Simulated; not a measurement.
A search over several starts for the lowest SCF solution of C₂H₁₀B₂⁺, that is diborane 1,1-di Me with one electron fewer at the given spin, in a small basis.

```yaml
crystal:
  periodic: [false, false, false]
  atoms:
    - {symbol: B, position_ang: [0.019768, -0.014021, 0.059266]}
    - {symbol: C, position_ang: [-0.848722, 0.450486, 1.297169]}
    - {symbol: C, position_ang: [1.369031, -0.815402, 0.258576]}
    - {symbol: H, position_ang: [-0.775432, -0.661209, -0.852702]}
    - {symbol: B, position_ang: [-0.534756, 0.374928, -1.598795]}
    - {symbol: H, position_ang: [-1.564601, 0.984948, -1.744303]}
    - {symbol: H, position_ang: [0.132209, 0.019482, -2.538316]}
    - {symbol: H, position_ang: [0.226839, 1.045660, -0.787503]}
    - {symbol: H, position_ang: [-0.250299, 1.103685, 1.954305]}
    - {symbol: H, position_ang: [-1.130697, -0.421414, 1.910895]}
    - {symbol: H, position_ang: [-1.767793, 0.989442, 1.025996]}
    - {symbol: H, position_ang: [1.174730, -1.750730, 0.809926]}
    - {symbol: H, position_ang: [2.066539, -0.233474, 0.884067]}
    - {symbol: H, position_ang: [1.883194, -1.072381, -0.678600]}
basis:
  gaussian: {orbitals: def2-SVP}
total_charge: 1
magnetization: {spin_polarized: true, initial_magnetization: 1}
hamiltonian: {xc: pbe0, dispersion: d4}
output: {orbitals: {seedname: orbitals}}
```

```sh
$ dft run in.yaml --threads 4 --pin off --events-out ev --progress --plain --max-ram 3916MiB
```

Shortened log:

```
Functional definition: PBE0
1204 factors; their error is unknown
mean field evaluation 1: about -3558.0286 eV, gradient 5.0e1 eV
mean field evaluation 2: about -3545.4598 eV, gradient 6.6e1 eV
mean field evaluation 4: about -3570.9283 eV, gradient 1.0e1 eV
mean field evaluation 8: about -3571.6885 eV, gradient 1.7e-1 eV
mean field evaluation 16: about -3571.6800 eV, gradient 1.5e-3 eV
mean field evaluation 32: about -3571.5926 eV, gradient 3.4e0 eV
mean field -3571.67998173 eV, -131.2568183569 hartree, gradient 1.3e-5 eV, S^2 0.754461; 4 other end points of the search recorded, 0 dependent functions left out
reference -3571.68000872 eV, -131.2568193489 hartree; 16, 15 occupied and 90, 91 virtual orbitals, 1204 factors
Total energy: -3571.83776376 eV, -131.2626167397 hartree
```

It took 1.9 s on 4 threads of Arm Neoverse V2 on a shared host.
